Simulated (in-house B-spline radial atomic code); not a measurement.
Ionisation energies with and without relativity, with size and susceptibility from the Dirac run. Dirac energy differences include first-order Breit, QED and recoil terms. NIST's values go from ground level to ground level; the uncertainty of those that are theory runs from under 0.1 % in few-electron ions to several per cent in heavy many-electron ones. Computed with an all-electron radial atomic-structure program (B-spline basis): non-relativistic Hartree-Fock and Dirac-Hartree-Fock, averages of the configuration (point nuclei without relativity, finite nuclei with it).

```
 ion           configuration     configuration after  ionisation non-relativistic (eV)  ionisation Dirac Breit and QED (eV)  tabulated value (eV)  tabulated kind  radius at density 0.001 (bohr)  diamagnetic susceptibility (10⁻⁶ cm³/mol)
 F2+            [He] 2s2 2p3            [He] 2s2 2p2                             59.30                                59.29              62.70798  semi-empirical                           2.442                                     -4.001
Sc2+                [Ar] 3d1            [Ne] 3s2 3p6                             23.88                                23.74              24.75684        measured                           3.081                                    -12.843
Se2+       [Ar] 3d10 4s2 4p2       [Ar] 3d10 4s2 4p1                                 ?                                    ?                     ?        measured                               ?                                          ?
Kr2+       [Ar] 3d10 4s2 4p4       [Ar] 3d10 4s2 4p3                                 ?                                    ?                     ?        measured                               ?                                          ?
At2+  [Xe] 4f14 5d10 6s2 6p3  [Xe] 4f14 5d10 6s2 6p2                             26.46                                27.08                 26.58  semi-empirical                           4.059                                    -43.429
Hs2+       [Rn] 5f14 6d5 7s1       [Rn] 5f14 6d4 7s1                                 -                                26.97                  29.3  semi-empirical                           4.009                                    -48.974
```

**Question.** Fill in the row of Se2+.

**Answer.** ionisation non-relativistic (eV): 30.16; ionisation Dirac Breit and QED (eV): 30.20; tabulated value (eV): 31.697; radius at density 0.001 (bohr): 3.604; diamagnetic susceptibility (10⁻⁶ cm³/mol): -19.161.

**Question.** Fill in the row of Kr2+.

**Answer.** ionisation non-relativistic (eV): 36.01; ionisation Dirac Breit and QED (eV): 36.07; tabulated value (eV): 35.838; radius at density 0.001 (bohr): 3.488; diamagnetic susceptibility (10⁻⁶ cm³/mol): -20.493.

Time and hardware: 23 timed runs behind this took 0.03 to 2.3 s of wall time each (median 0.8 s), on one thread (processor not recorded).
